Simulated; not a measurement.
One composition, many first guesses: [HfF3]+. Multiplicity 1 throughout.

The numbers are results of B3LYP (VWN5)-D3(BJ)/def2-TZVP with def2 ECPs, restricted, not measurements.

|  | start | first stationary point | final structure | point group | ΔE (kcal/mol) |
|---|---|---|---|---|---|
| A | trigonal planar | first-order saddle (D3h; trigonal planar; against the end: sorted bond angles differing by up to 11°) | same bonds, pyramidal, angles summing to 326° | C3v | 0.0 |
| B | T-shaped | first-order saddle (D3h; trigonal planar; against the end: sorted bond angles differing by up to 11°) | same bonds, pyramidal, angles summing to 326° | C3v | 0.0 |
| C | pyramidal, angles summing to 284° | minimum | same bonds, pyramidal, angles summing to 326° | C3v | 0.0 |

A symmetric start tends to keep its symmetry and may stop on a saddle point; such points were followed down their imaginary modes. ΔE is the electronic energy of the final structure above the lowest one found. Bonds are judged by distance (1.2 times the sum of covalent radii, 1.32 for bridging hydrogen, 1.5 where pieces are held stiffly; atoms across a flat four-ring of two O, N, S or halogen bridges, and doubly bridged s-block atoms, are not joined). A few starts can't show that the lowest structure is among them.
Spin–orbit coupling is left out, which matters for heavy atoms.
